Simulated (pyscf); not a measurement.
H₃C–N(CH₃)–Al(CH₃)–CH₃, singlet

Gas-phase minimum from PySCF at ωB97X-D3(BJ)/def2-SVP, one conformer. H₃C–N(CH₃)–Al(CH₃)–CH₃ lies 12.1 kcal/mol over its isomer H₃C–CH₂–CH₂–Al(CH₃)–NH₂ (electronic energy, ωB97M-D3(BJ)/def2-TZVP). 

```
Al
N 1 1.7904
C 2 1.4482 1 123.75
H 3 1.1016 2 110.85 1 0.00
H 3 1.1091 4 107.50 2 122.63
H 3 1.1091 4 107.51 5 114.73
C 2 1.4482 3 112.53 4 179.92
H 7 1.1017 2 110.85 3 -179.97
H 7 1.1091 8 107.51 2 122.64
H 7 1.1091 8 107.50 9 114.73
C 1 1.9613 2 117.70 3 0.01
H 11 1.1026 1 112.27 2 -178.60
H 11 1.1042 12 107.31 1 -123.12
H 11 1.1043 12 107.25 13 -114.02
C 1 1.9613 2 117.71 3 179.88
H 15 1.1025 1 112.28 2 179.41
H 15 1.1042 16 107.30 1 123.05
H 15 1.1043 16 107.27 17 114.02
```

Properties at ωB97X-D3(BJ)/def2-SVP:

```
Quantity                                                                                                                                                                                                                                                                                                                                                                                       Result
---------------------------------------------------------------------------------------------------------------------  ------------------------------------------------------------------------------------------------------------------------------------------------------------------------------------------------------------------------------------------------------------------------------
Harmonic wavenumbers, unscaled                                                                                         41, 53, 82, 138, 149, 172, 214, 236, 281, 306, 356, 537, 576, 632, 650, 690, 718, 765, 1040, 1098, 1121, 1178, 1232, 1232, 1262, 1326, 1434, 1440, 1441, 1444, 1444, 1467, 1472, 1474, 1494, 1513, 2992, 2998, 3048, 3050, 3051, 3056, 3139, 3139, 3141, 3142, 3153, 3154 cm⁻¹
Zero-point energy                                                                                                                                                                                                                                                                                                                                                                       96.9 kcal/mol
Rotational symmetry number                                                                                                                                                                                                                                                                                                                                                                          2
Entropy of this conformer at 298 K and 1 atm, rigid rotor and harmonic oscillator, modes under 100 cm⁻¹ raised to 100                                                                                                                                                                                                                                                                 0.0001525 hartree/K
Dipole moment                                                                                                                                                                                                                                                                                                                                                                                  0.27 D
```

Single-point totals, which compare only within one level:

```json
[
 {"level": "ωB97X-D3(BJ)/def2-TZVP", "total energy (hartree)": "-457.10159"},
 {"level": "PBE/def2-TZVP", "total energy (hartree)": "-456.51435"},
 {"level": "r²SCAN/def2-TZVP", "total energy (hartree)": "-456.79260"},
 {"level": "B3LYP-D3(BJ)/def2-TZVP", "total energy (hartree)": "-457.01402"},
 {"level": "PBE0-D3(BJ)/def2-TZVP", "total energy (hartree)": "-456.58490"},
 {"level": "M06-2X/def2-TZVP", "total energy (hartree)": "-456.82940"},
 {"level": "ωB97M-D3(BJ)/def2-TZVP", "total energy (hartree)": "-457.05116"}
]
```

The lowest mode is so soft that the shape along it may change with the basis. Soft torsions are taken as harmonic, which can shift the entropy by several J/(mol K).
